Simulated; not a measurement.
`[CH3][Al]([CH3])[OH]` → `[CH2]` (triplet) + `[CH3][AlH][OH]` at 400 K and 1 bar (formal loss of a carbene).

Calculated with an electronic-structure code (gas phase, PBE0-D4/def2-TZVP geometries, no zero-point term in ΔE). CCSD(T)/CBS is the MP2 limit (def2-TZVPP, def2-QZVPP) plus CCSD(T) − MP2 in def2-TZVPP, frozen cores. This one scheme is used for every species. Triplets are unrestricted, without spin–orbit coupling. One conformer a species, not always the lowest.

```tsv
species	CCSD(T)/CBS energy (Eh)	H − E (kJ/mol)	S (J/(mol·K))
`[CH3][Al]([CH3])[OH]`	-397.58789	257.2	400.5
`[CH2]` (triplet)	-39.09499	59.0	205.7
`[CH3][AlH][OH]`	-358.31021	173.0	332.2
```

H − E and S are ideal-gas, rigid-rotor, harmonic terms from PBE0-D4/def2-TZVP, for one conformer and one mirror image of each species, with the whole ground term of open shells counted as degenerate. 1 Eh = 2625.50 kJ/mol, R = 8.31446 J/(mol·K).

By hand: ΔE, ΔH, ΔS and ΔG.

ΔE = (-39.09499) + (-358.31021) − (-397.58789) = 0.18269 Eh = 479.7 kJ/mol. Δ(H − E) = 59.0 + 173.0 − 257.2 = -25.2, so ΔH = 454.5 kJ/mol. ΔS = 205.7 + 332.2 − 400.5 = 137.4 J/(mol·K). ΔG = 454.5 − 400 × (137.4)/1000 = 399.5 kJ/mol.

By hand: the equilibrium constant, and the temperature at which ΔG would vanish if ΔH and ΔS stayed fixed.

log₁₀ K = −ΔG/(RT ln 10) = -52.2. ΔG = 0 at ΔH/ΔS = 3308 K, far beyond where these terms or the molecules hold.

The number of gas molecules changes by +1, which sets the sign of ΔS. A doubt of 5 kJ/mol in ΔE shifts log₁₀ K by 0.7 here. Other conformers and mirror images would add mixing entropy, several J/(mol·K) or more a flexible species. Modes under 60 cm⁻¹, often nearly free rotors, make the harmonic entropy too high. A triplet takes part, so the spin changes. These are equilibria of isolated gas molecules and say nothing of rates. Largest T1 diagnostic: 0.011 (customary marks: 0.02 for closed shells, 0.045 for open ones).

Wall-clock times of runs on species here (3 to 11 atoms): PBE0-D4/def2-TZVPP single point (3 runs), 0.5 to 6.5 s each; CCSD(T)/def2-QZVPP single point, 5.5 s; PBE0-D4/def2-TZVP relaxation (3 runs), 2.4 s to 1.9 min each; MP2/def2-QZVPP single point (2 runs), 18 to 44 s each; CCSD(T)/def2-TZVPP single point (3 runs), 1 s to 3.5 min each; PBE0-D4/def2-TZVP vibrational analysis (3 runs), 1.9 s to 4.7 min each. They ran on 2 threads of AMD EPYC 7R13 (where recorded). Some hosts were shared, so the times are rough. The program was a development build.
